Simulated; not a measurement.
Reaction (ligand exchange at the Si–I bond): `I[SiH]1C=CN1` + NH₃ → `N[SiH]1C=CN1` + HI

Gas-phase electronic energies from the program, PBE0-D4/def2-TZVP geometries. CCSD(T)/CBS is the MP2 limit (def2-TZVPP, def2-QZVPP) plus CCSD(T) − MP2 in def2-TZVPP, frozen cores. This one scheme is used for every species. Functionals use def2-TZVPP. Elements past krypton have def2 core potentials. For I outer-core shells are correlated without core-valence functions, which leaves a few kJ/mol of doubt a bond. Each species was taken in one conformer, which may not be the lowest.

```
             level  ΔE (kJ/mol)  difference from CCSD(T)/CBS
         r2SCAN-D4         23.0                         -3.9
           PBE0-D4         27.6                          0.7
           ωB97X-V         19.6                         -7.3
            B2PLYP         18.9                         -8.0
     HF/def2-TZVPP         15.2                        -11.7
    MP2/def2-TZVPP         26.8                         -0.1
SCS-MP2/def2-TZVPP         21.9                         -5.0
     HF/def2-QZVPP         14.7                        -12.2
    MP2/def2-QZVPP         31.4                          4.5
      HF/CBS(def2)         14.7                        -12.2
       CCSD(T)/CBS         26.9                            0
```

Largest T1 diagnostic among the species: 0.013.

In def2-TZVPP, CCSD(T) changes the Hartree–Fock value by +3.3 kJ/mol (the triples alone add +2.2 kJ/mol) and MP2 changes it by +11.5 kJ/mol. The D4 term adds +4.4 kJ/mol with B3LYP and +2.4 kJ/mol with PBE0; it sums over pairs of atoms, weighted by their polarisabilities, and B3LYP, whose exchange is more repulsive, gets the larger term.

B3LYP here is the variant with VWN-RPA as its local correlation; programs differ in this.

CCSD(T)/CBS has its own doubt, a few kJ/mol and more with outer-core shells, so smaller differences from it don't rank the levels.

Wall-clock times of runs on species here (2 to 11 atoms): PBE0-D4/def2-TZVPP single point (4 runs), 0.35 to 3.7 s each; wB97X-V/def2-TZVPP single point (4 runs), 0.9 to 9 s each; PBE0-D4/def2-TZVP relaxation (4 runs), 2 to 37 s each; CCSD(T)/def2-TZVPP single point (4 runs), 0.8 s to 4 min each. They ran on 2 to 4 threads of various AMD EPYC and Arm Neoverse processors (where recorded). Some hosts were shared, and the program was a development build.
